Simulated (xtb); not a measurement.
xtb input (GFN1-xTB):

```bash
xtb mol.xyz --gfn 1 --opt tight --chrg 0 --uhf 0
```
mol.xyz:
```
3

Al    -0.00000000    -0.00000000    -0.06497518
O     -0.00000000    -0.00000000    -1.66227602
F      0.00000000     0.00000000     1.57143173
```

Output:

```
           -------------------------------------------------
          |                Calculation Setup                |
           -------------------------------------------------

           -------------------------------------------------
          |                 G F N 1 - x T B                 |
           -------------------------------------------------

        Reference                      10.1021/acs.jctc.7b00118
      * Hamiltonian:
        H0-scaling (s, p, d)           1.850000    2.250000    2.000000
        zeta-weighting                 0.000000
      * Dispersion:
        s8                             2.400000
        a1                             0.630000
        a2                             5.000000
        s9                             0.000000
      * Repulsion:
        kExp                           1.500000
        rExp                           1.000000
      * Coulomb:
        alpha                          2.000000
        third order                    atomic
        anisotropic                    false
      * Halogen bond correction:
        rad-scale                      1.300000
        damping                        0.440000

          ...................................................
          :                      SETUP                      :
          :.................................................:
          :  # basis functions                  18          :
          :  # atomic orbitals                  17          :
          :  # shells                            7          :
          :  # electrons                        16          :
          :  # halogen bonds                     0          :
          :  max. iterations                   250          :
          :  Hamiltonian                  GFN1-xTB          :
          :  restarted?                      false          :
          :  GBSA solvation                  false          :
          :  PC potential                    false          :
          :  electronic temp.          300.0000000     K    :
          :  accuracy                    1.0000000          :
          :  -> integral cutoff          0.2500000E+02      :
          :  -> integral neglect         0.1000000E-07      :
          :  -> SCF convergence          0.1000000E-05 Eh   :
          :  -> wf. convergence          0.2000000E-04 e    :
          :  Broyden damping             0.4000000          :
          :  net charge                          0          :
          :  unpaired electrons                  0          :
          ...................................................

 iter      E             dE          RMSdq      gap      omega  full diag
   1    -11.1868482 -0.111868E+02  0.764E+00    4.85       0.0  T
   2    -11.1808193  0.602888E-02  0.356E+00    3.67       1.0  T
   3    -11.1760112  0.480813E-02  0.436E+00    4.89       1.0  T
   4    -11.2221205 -0.461093E-01  0.357E-01    4.29       1.0  T
   5    -11.2227336 -0.613105E-03  0.757E-02    4.22       1.0  T
   6    -11.2227560 -0.223865E-04  0.226E-02    4.21       2.6  T
   7    -11.2227577 -0.177427E-05  0.364E-03    4.21      15.9  T
[...]
 SCC (total)                   0 d,  0 h,  0 min,  0.001 sec
 SCC setup                      ...        0 min,  0.000 sec (  2.622%)
 Dispersion                     ...        0 min,  0.000 sec (  0.515%)
 classical contributions        ...        0 min,  0.000 sec (  0.205%)
 integral evaluation            ...        0 min,  0.001 sec ( 38.694%)
 iterations                     ...        0 min,  0.000 sec ( 10.796%)
 molecular gradient             ...        0 min,  0.001 sec ( 43.236%)
 printout                       ...        0 min,  0.000 sec (  3.445%)

         :::::::::::::::::::::::::::::::::::::::::::::::::::::
         ::                     SUMMARY                     ::
         :::::::::::::::::::::::::::::::::::::::::::::::::::::
         :: total energy             -11.193205592909 Eh    ::
         :: gradient norm              0.000309190454 Eh/a0 ::
         :: HOMO-LUMO gap              4.456123962532 eV    ::
         ::.................................................::
         :: SCC energy               -11.231042025473 Eh    ::
         :: -> electrostatic           0.066078218279 Eh    ::
         :: repulsion energy           0.038224724574 Eh    ::
         :: dispersion energy         -0.000388292010 Eh    ::
         :: halogen bond corr.         0.000000000000 Eh    ::
         :: add. restraining           0.000000000000 Eh    ::
         :: total charge              -0.000000000000 e     ::
         :::::::::::::::::::::::::::::::::::::::::::::::::::::

           -------------------------------------------------
          |                Property Printout                |
           -------------------------------------------------

    * Orbital Energies and Occupations

         #    Occupation            Energy/Eh            Energy/eV
      -------------------------------------------------------------
         1        2.0000           -0.8604074             -23.4129
         2        2.0000           -0.7407427             -20.1566
         3        2.0000           -0.5837153             -15.8837
         4        2.0000           -0.5638638             -15.3435
         5        2.0000           -0.5638638             -15.3435
         6        2.0000           -0.5335325             -14.5182
         7        2.0000           -0.5230533             -14.2330
         8        2.0000           -0.5230533             -14.2330 (HOMO)
         9                         -0.3592938              -9.7769 (LUMO)
        10                         -0.1258595              -3.4248
        11                         -0.1258595              -3.4248
        12                         -0.0929009              -2.5280
        13                         -0.0929009              -2.5280
        14                         -0.0190930              -0.5195
        15                         -0.0190930              -0.5195
        16                          0.1160276               3.1573
        17                          0.8490237              23.1031
      -------------------------------------------------------------
                  HL-Gap            0.1637595 Eh            4.4561 eV
             Fermi-level           -0.4411736 Eh          -12.0049 eV

  Mulliken/CM5 charges         n(s)   n(p)   n(d)
     1Al    0.76798  0.76749   0.876  0.891  0.465
     2O    -0.48524 -0.50189   1.708  4.777  0.000
     3F    -0.28274 -0.26560   1.783  5.500  0.000

Wiberg/Mayer (AO) data.
largest (>0.10) Wiberg bond orders for each atom

 ---------------------------------------------------------------------------
     #   Z sym  total        # sym  WBO       # sym  WBO       # sym  WBO
 ---------------------------------------------------------------------------
     1  13 Al   3.288 --     2 O    2.145     3 F    1.143
     2   8 O    2.258 --     1 Al   2.145     3 F    0.112
     3   9 F    1.255 --     1 Al   1.143     2 O    0.112
 ---------------------------------------------------------------------------

Topologies differ in total number of bonds
Writing topology from bond orders to xtbtopo.mol

 dipole moment from electron density (au)
     X       Y       Z
  -0.0000  -0.0000   1.3444  total (Debye):    3.417

           -------------------------------------------------
          |                Geometry Summary                 |
           -------------------------------------------------

      molecular mass/u    :       61.9793466
   center of mass at/Å    :       -0.0000000      -0.0000000       0.0226052
Note: The following floating-point exceptions are signalling: IEEE_UNDERFLOW_FLAG IEEE_DENORMAL
normal termination of xtb
  moments of inertia/u·Å² :        0.1302372E-29   0.8820026E+02   0.8820026E+02
rotational constants/cm⁻¹ :        0.1294379E+32   0.1911291E+00   0.1911291E+00

 * 2 selected distances

     #   Z          #   Z                                           value/Å
     1  13 Al       2   8 O                                       1.5664872 (min)
     1  13 Al       3   9 F                                       1.6132211 (max)

 * 2 distinct bonds (by element types)

   Z      Z             #   av. dist./Å        max./Å        min./Å
   8 O   13 Al          1     1.5664872     1.5664872     1.5664872
   9 F   13 Al          1     1.6132211     1.6132211     1.6132211

optimized geometry written to: xtbopt.xyz

           -------------------------------------------------
          | TOTAL ENERGY              -11.193205592909 Eh   |
          | GRADIENT NORM               0.000309190454 Eh/α |
          | HOMO-LUMO GAP               4.456123962532 eV   |
           -------------------------------------------------

------------------------------------------------------------------------
------------------------------------------------------------------------
 total:
 SCF:
 ANC optimizer:
```
